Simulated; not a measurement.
Reactions of CH3FO2W (`[CH3][W](=[O])(=[O])[F]`).

Computed with an electronic-structure code on PBE0-D4/def2-TZVP structures; ΔE is electronic, products minus reactants. CCSD(T)/CBS is the MP2 limit (def2-TZVPP, def2-QZVPP) plus CCSD(T) − MP2 in def2-TZVPP, frozen cores. Double bonds are as drawn, so ΔE can hold a change between cis and trans. Functionals use def2-TZVPP. Elements past krypton have def2 core potentials. For Br, Ga, Mg, Se, Sn, W outer-core shells are correlated without core-valence functions, which leaves a few kJ/mol of doubt a bond. Scalar relativity is left out up to krypton. Each species was taken in one conformer, which may not be the lowest.

```json
{"reaction": "`[CH3][W](=[O])(=[O])[F]` + `C[N](C)[Ga]([Br])[Br]` → `C[N](C)[W](=[O])(=[O])[F]` + `[CH3][Ga]([Br])[Br]`", "CCSD/CBS(def2) (kJ/mol)": "-55", "MP2/CBS(def2) (kJ/mol)": "-61", "B2PLYP (kJ/mol)": "-62"}
{"reaction": "`[CH3][W](=[O])(=[O])[F]` + `C=CB(N)[SiH3]` → `[NH2][W](=[O])(=[O])[F]` + `C=CB(C)[SiH3]`", "CCSD/CBS(def2) (kJ/mol)": "48", "MP2/CBS(def2) (kJ/mol)": "48", "B2PLYP (kJ/mol)": "47"}
{"reaction": "`[CH3][W](=[O])(=[O])[F]` + `N=C(Cl)[SeH]` → `[O]=[W](=[O])([F])[Cl]` + `CC(=N)[SeH]`", "CCSD/CBS(def2) (kJ/mol)": "-155", "MP2/CBS(def2) (kJ/mol)": "-168", "B2PLYP (kJ/mol)": "-162"}
{"reaction": "`[CH3][W](=[O])(=[O])[F]` + `N/C=C\\N` → `[CH3][W]([NH2])(=[O])=[O]` + `N/C=C\\F`", "CCSD/CBS(def2) (kJ/mol)": "67", "MP2/CBS(def2) (kJ/mol)": "75", "B2PLYP (kJ/mol)": "71"}
{"reaction": "`[CH3][W](=[O])(=[O])[F]` + `[NH2][Mg][OH]` → `[O]=[W](=[O])([OH])[F]` + `[CH3][Mg][NH2]`", "CCSD/CBS(def2) (kJ/mol)": "36", "MP2/CBS(def2) (kJ/mol)": "37", "B2PLYP (kJ/mol)": "26"}
{"reaction": "`[CH3][W](=[O])(=[O])[F]` + `C[SiH2][SnH2][F]` → `[O]=[W](=[O])([F])[F]` + `C[SiH2][SnH2][CH3]`", "CCSD/CBS(def2) (kJ/mol)": "-37", "MP2/CBS(def2) (kJ/mol)": "-45", "B2PLYP (kJ/mol)": "-45"}
```

(1) Give the CCSD(T)/CBS values in the same order. (Estimate.)

Largest T1 diagnostic: 0.023, for `[CH3][W](=[O])(=[O])[F]`.

Answers

(1) The calculation gave: -57, 48, -157, 68, 32, -40 kJ/mol.

Wall-clock times of runs on species here (5 to 14 atoms): PBE0-D4/def2-TZVPP single point (19 runs), 0.6 to 4.9 s each on 2 to 4 threads, plus one NVIDIA H100 GPU for 3 of the runs; PBE0-D4/def2-TZVP vibrational analysis (15 runs), 16 s to 3.1 min each on 2 to 4 threads, plus one NVIDIA H100 GPU for 2 of the runs. They ran on various AMD EPYC, Arm Neoverse and Intel Xeon processors (where recorded). Some hosts and some GPUs were shared with other jobs. The program was a development build.
